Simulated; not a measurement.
Consider the substitution at a C–In bond: `C#[C][InH2]` + `CN[SiH2]F` → `C#CN(C)[SiH2]F` + `[InH3]`.

Calculated with an electronic-structure code (gas phase, PBE0-D4/def2-TZVP geometries, no zero-point term in ΔE). CBS: MP2 limit from def2 TZ/QZ plus the TZ coupled-cluster correction, frozen cores. def2 core potentials past Kr. For In outer-core shells are correlated without core-valence functions, which leaves a few kJ/mol of doubt a bond. One conformer a species, not always the lowest.

```json
{"level": "MP2/def2-TZVPP", "ΔE (eV)": "0.93"}
{"level": "CCSD/def2-TZVPP", "ΔE (eV)": "0.92"}
```

(1) What does CCSD(T)/CBS give? (Best estimate.)

Largest T1 diagnostic among the species: 0.015.

## Answers

(1) The calculation gave: +0.93 eV. The listed levels differ from it by 0.00, -0.01 eV.

In def2-TZVPP, CCSD(T) changes the Hartree–Fock value by +0.03 eV (the triples alone add −0.00 eV) and MP2 changes it by +0.05 eV. The D4 term adds −0.06 eV with B3LYP and −0.04 eV with PBE0; it sums over pairs of atoms, weighted by their polarisabilities, and B3LYP, whose exchange is more repulsive, gets the larger term.

B3LYP here is the variant with VWN-RPA as its local correlation; programs differ in this.

CCSD(T)/CBS has its own doubt, a few kJ/mol and more with outer-core shells, so smaller differences from it don't rank the levels.

Wall-clock times of runs on species here (4 to 12 atoms): PBE0-D4/def2-TZVPP single point (4 runs), 1.1 to 3.5 s each on 2 to 4 threads; PBE0-D4/def2-TZVP vibrational analysis (3 runs), 30 s to 3.2 min each on 2 threads. They ran on AMD EPYC 7R13 or Arm Neoverse V1 (where recorded). Some hosts were shared with other jobs. The program was a development build.
